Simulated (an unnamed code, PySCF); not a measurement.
Pair of molecules: C2H2 (SMILES C#C) (first 4 atoms) with H4OSi (SMILES O[SiH3]); geometry from B3LYP-D3(BJ)/def2-TZVP, rigid monomers moved along the line of their centres of mass till C1···H7 is 2.71 Å.
(charge 0, multiplicity 1):
```tsv
atom	x (Å)	y (Å)	z (Å)
C	0.1352	0.8027	0.5367
C	0.2253	-0.3889	0.4559
H	0.0585	1.8612	0.6060
H	0.3089	-1.4465	0.3811
O	-1.1262	-0.1069	3.8209
Si	0.1653	-0.0534	4.8440
H	-0.9368	-0.0347	2.8774
H	1.1204	-1.1618	4.5886
H	-0.3825	-0.1784	6.2101
H	0.9138	1.2239	4.7239
```

Quantity: the interaction energy.

Monomers are frozen at their geometry in the pair; levels with a basis set take the counterpoise correction.

Correlated levels freeze the cores. CBS(a, b) extrapolates the correlation energy as X⁻³ and adds the Hartree–Fock energy of set b.

The values were computed with the unnamed code; PySCF for the dispersion terms. Each number belongs to the level named beside it.

Costs are ratios of core time to PBE/def2-TZVPPD (roughly 7 s), for whole runs (searches for the state included, and forces where a run took them) on one shared machine, so rough; each difference counts from -3.09 kcal/mol (MP2/CBS(aug-cc-pV(D+d)Z, aug-cc-pV(T+d)Z) + ΔCCSD(T)/aug-cc-pV(D+d)Z, a level with limits of its own).

```json
[
 {"level": "PBE/def2-TZVPPD", "basis functions": "264", "cost": "×1"},
 {"level": "PBE-D3(BJ)/def2-TZVPPD", "basis functions": "264", "cost": "×1"},
 {"level": "PBE0/def2-TZVPPD", "basis functions": "264", "cost": "×1"},
 {"level": "PBE0-D3(BJ)/def2-TZVPPD", "basis functions": "264", "cost": "×1"},
 {"level": "B3LYP/def2-TZVPPD", "basis functions": "264", "cost": "×1"},
 {"level": "B3LYP-D3(BJ)/def2-TZVPPD", "basis functions": "264", "cost": "×1"},
 {"level": "MP2/aug-cc-pV(T+d)Z", "basis functions": "331", "cost": "×1"},
 {"level": "r2SCAN/def2-TZVPPD", "basis functions": "264", "cost": "×2"},
 {"level": "r2SCAN-D3(BJ)/def2-TZVPPD", "basis functions": "264", "cost": "×2"},
 {"level": "wB97X-V/def2-TZVPPD", "basis functions": "264", "cost": "×3"},
 {"level": "wB97M-V/def2-TZVPPD", "basis functions": "264", "cost": "×3"},
 {"level": "CCSD(T)/aug-cc-pV(D+d)Z", "basis functions": "155", "cost": "×9"}
]
```

Each difference (kcal/mol): PBE/def2-TZVPPD 0.42; PBE-D3(BJ)/def2-TZVPPD -0.48; PBE0/def2-TZVPPD 0.47; PBE0-D3(BJ)/def2-TZVPPD -0.41; B3LYP/def2-TZVPPD 1.04; B3LYP-D3(BJ)/def2-TZVPPD -0.34; MP2/aug-cc-pV(T+d)Z 0.01; r2SCAN/def2-TZVPPD 0.08; r2SCAN-D3(BJ)/def2-TZVPPD -0.34; wB97X-V/def2-TZVPPD -0.11; wB97M-V/def2-TZVPPD -0.10; CCSD(T)/aug-cc-pV(D+d)Z 0.38.
